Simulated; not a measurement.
Reactions of CH7GaOSi (`C[SiH](O)[GaH2]`).

Calculated with an electronic-structure code (gas phase, PBE0-D4/def2-TZVP geometries, no zero-point term in ΔE). CBS: MP2 limit from def2 TZ/QZ plus the TZ coupled-cluster correction, frozen cores. This one scheme is used for every species. DFT in def2-TZVPP. B3LYP here is the variant with VWN-RPA as its local correlation; programs differ in this. For As, Ga, Ge outer-core shells are correlated without core-valence functions, which leaves a few kJ/mol of doubt a bond. Scalar relativity is left out up to krypton. Each species was taken in one conformer, which may not be the lowest. Close contacts that the SMILES don't draw, and that count in the energies: Ga···O 2.20 Å in `O[Si](O)(O)[O][GaH2]`.

```tsv
reaction	CCSD(T)/CBS(def2) (eV)
`C[SiH](O)[GaH2]` → `[CH3][GaH2]` + `O[SiH]`	2.04
`C[SiH](O)[GaH2]` + CH₃NH₂ → `C[NH][GaH2]` + `C[SiH2]O`	-0.62
`C[SiH](O)[GaH2]` + `PP` → `P[PH][GaH2]` + `C[SiH2]O`	?
`C[SiH](O)[GaH2]` + `[GeH3][GeH3]` → `C[SiH]([GaH2])[GeH2][GeH3]` + H₂O	0.43
`C[SiH](O)[GaH2]` + H₂S → `C[SiH](O)S` + `[GaH3]`	-0.73
`C[SiH](O)[GaH2]` + CH₃OH → `CO[SiH](O)[GaH2]` + CH₄	-1.20
`C[SiH](O)[GaH2]` + `C=C[SiH](O)O` → `C=C[Si@@H](O)O[Si@@H](C)O` + `[GaH3]`	-1.38
`C[SiH](O)[GaH2]` + `[AsH3]` → `[GaH2][AsH2]` + `C[SiH2]O`	?
`C[SiH](O)[GaH2]` + `O[Si](O)(O)O` → `O[Si](O)(O)[O][GaH2]` + `C[SiH2]O`	-1.01
`C[SiH](O)[GaH2]` + CH₃OH → `CO[SiH](C)O` + `[GaH3]`	?
```

(1) Fill in the missing values. (Estimate.)

Largest T1 diagnostic: 0.016, for `O[SiH]`.

## Answers

(1) The calculation gave: `C[SiH](O)[GaH2]` + `PP` → `P[PH][GaH2]` + `C[SiH2]O`: -0.57 eV; `C[SiH](O)[GaH2]` + `[AsH3]` → `[GaH2][AsH2]` + `C[SiH2]O`: -0.66 eV; `C[SiH](O)[GaH2]` + CH₃OH → `CO[SiH](C)O` + `[GaH3]`: -1.17 eV.

Wall-clock times of runs on species here (3 to 18 atoms): PBE0-D4/def2-TZVPP single point (24 runs), 0.2 to 14 s each on 2 to 4 threads, plus one NVIDIA H100 GPU for 5 of the runs; PBE0-D4/def2-TZVP vibrational analysis (22 runs), 0.8 s to 4.6 min each on 2 to 4 threads, plus one NVIDIA H100 GPU for 3 of the runs. They ran on various AMD EPYC and Arm Neoverse processors (where recorded). Some hosts and some GPUs were shared, so the times are rough. The program was a development build.
